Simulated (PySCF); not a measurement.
# Relativistic effects on the NMR shieldings of `C[Te@TB19](C)(C)C`, C4H12Te

Mapped SMILES: `[CH3:1][Te@TB19:2]([CH3:3])([CH3:4])[CH3:5]`. Hydrogens are named by the atom that carries them.

[PySCF integrals, density fitting: GIAO shieldings; PBE0/pcJ-1 (dyall-v2z on Te), gas phase, finite nuclei, structure from PBE0-D3(BJ)/def2-SVP]

Equivalent atoms are averaged.

Isotropic shieldings, Schrödinger Hamiltonian:
```json
{"atoms": "Te2", "σ (ppm)": "3101"}
{"atoms": "C1", "σ (ppm)": "159.6"}
{"atoms": "C3/C4", "σ (ppm)": "155.6"}
{"atoms": "C5", "σ (ppm)": "159.4"}
{"atoms": "H(C1)", "σ (ppm)": "30.03"}
{"atoms": "H(C3)/H(C4)", "σ (ppm)": "31.25"}
{"atoms": "H(C5)", "σ (ppm)": "30.03"}
```

(1) How do these values change with scalar relativity and with spin–orbit coupling?

(2) How much does spin–orbit coupling lower the total energy, and what happens to the HOMO–LUMO gap?

## Answers

(1) 
```
      atoms  place against the nearest atom past Zn  scalar change  spin change  σ, full (ppm)
        Te2                                  itself            -34        +1037           4104
         C1                                  bonded           -4.9        +11.0          165.7
      C3/C4                                  bonded           -1.2         +6.3          160.7
         C5                                  bonded           -4.9        +11.0          165.4
      H(C1)                            2 bonds away          -0.13        -0.27          29.62
H(C3)/H(C4)                            2 bonds away          -0.03        -0.18          31.03
      H(C5)                            2 bonds away          -0.13        -0.27          29.62
```

Scalar change: spin-free X2C less non-relativistic. Spin change: spin–orbit X2C less spin-free X2C; at a heavy nucleus it also holds the spin-dependent field terms, which shield all compounds of the element alike (a few ppm at F already). Among H and C the largest spin change is at C1 (bonded): shielded by 11.0 ppm, so its chemical shift falls against a spin-free estimate.

(2) With screened-nuclear spin–orbit coupling the energy falls by 29.6 eV, nearly all of it in the cores of the heavy atoms; the gap goes from 5.43 to 5.41 eV.

Time and hardware: 3 timed runs behind this (PBE0/pcJ-1 Te:dyall-v2z NMR shielding; inputs of 17 atoms) took 1.7 to 2.7 min of wall time each, on one thread of AMD EPYC 9R45 or Arm Neoverse V2. The hosts were shared, so the times are rough.
